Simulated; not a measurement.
Reactions of `[GeH3][SiH2][GeH2][GeH3]`.

Gas-phase electronic energies from the program, PBE0-D4/def2-TZVP geometries. CBS: MP2 limit from def2 TZ/QZ plus the TZ coupled-cluster correction, frozen cores. This one scheme is used for every species. DFT in def2-TZVPP. For Ga, Ge outer-core shells are correlated without core-valence functions, which leaves a few kJ/mol of doubt a bond. Scalar relativity is left out up to krypton. Each species was taken in one conformer, which may not be the lowest.

```
                                                                                                                                 reaction  ωB97M-V (kcal/mol)  MP2/CBS(def2) (kcal/mol)
`[GeH3][SiH2][GeH2][GeH3]` + `[SiH3][SiH2][SiH2][SiH2][GeH2][SiH3]` → `[SiH3][GeH2][SiH2][GeH2][SiH2][GeH3]` + `[SiH3][SiH2][SiH2][GeH3]`                -0.2                      -0.5
                        `[GeH3][SiH2][GeH2][GeH3]` + `[SiH3][GeH2][GeH2][GeH3]` → `[GeH3][GeH2][GeH2][GeH2][GeH3]` + `[SiH3][SiH2][GeH3]`                -0.3                      -0.4
                                                            `[GeH3][SiH2][GeH2][GeH3]` + `C=NC` → `[CH3][GeH2][GeH3]` + `C=N[SiH2][GeH3]`               -11.2                     -12.2
                                          `[GeH3][SiH2][GeH2][GeH3]` + `[SiH3][GeH2][Cl]` → `Cl[SiH2][GeH3]` + `[SiH3][GeH2][GeH2][GeH3]`                -8.1                      -9.4
                                                    `[GeH3][SiH2][GeH2][GeH3]` + `ClB(Cl)Cl` → `ClB(Cl)[SiH2][GeH3]` + `[Cl][GeH2][GeH3]`                10.0                      11.2
                                  `[GeH3][SiH2][GeH2][GeH3]` + `O[SiH2][SiH2][GeH3]` → `[GeH3][SiH2][GeH2][SiH2][GeH2][GeH3]` + `O[SiH3]`                -7.9                      -9.9
                                                            `[GeH3][SiH2][GeH2][GeH3]` + `ClBCl` → `ClB(Cl)[SiH2][GeH3]` + `[GeH3][GeH3]`                 9.1                      10.1
                                                     `[GeH3][SiH2][GeH2][GeH3]` + `O[SiH2]S` → `S[SiH2][SiH2][GeH3]` + `[OH][GeH2][GeH3]`                25.9                      27.1
                                    `[GeH3][SiH2][GeH2][GeH3]` + `[SiH3][GeH2][SiH3]` → `[SiH3][GeH2][SiH2][GeH2][GeH3]` + `[SiH3][GeH3]`                -0.8                      -1.0
                                                     `[GeH3][SiH2][GeH2][GeH3]` + `[Cl][GaH2]` → `[Cl][GaH][GeH3]` + `[GeH3][SiH2][GeH3]`                -0.6                       0.1
```

Task: Give the CCSD(T)/CBS values in the same order. (An estimate is asked.)

Result: Computed: -0.4, -0.3, -10.6, -8.3, 10.1, -8.3, 9.5, 25.8, -0.8, -0.7 kcal/mol.

Largest T1 diagnostic: 0.013, for `[SiH3][SiH2][SiH2][SiH2][GeH2][SiH3]`.

Wall times of runs on species here (4 to 20 atoms): PBE0-D4/def2-TZVPP single point (29 runs), 0.6 to 8 s each on 2 to 8 threads, plus one NVIDIA H100 GPU for 8 of the runs; wB97M-V/def2-TZVPP single point (29 runs), 2.2 to 27 s each on 2 to 8 threads, plus one NVIDIA H100 GPU for 8 of the runs; PBE0-D4/def2-TZVP relaxation (29 runs), 2.7 to 70 s each on 2 to 8 threads, plus one NVIDIA H100 GPU for 8 of the runs; PBE0-D4/def2-TZVP vibrational analysis (20 runs), 6 s to 5.2 min each on 2 to 8 threads, plus one NVIDIA H100 GPU for 2 of the runs. They ran on various AMD EPYC, Arm Neoverse and Intel Xeon processors (where recorded). Some hosts and some GPUs were shared, so the times are rough. The program was a development build.
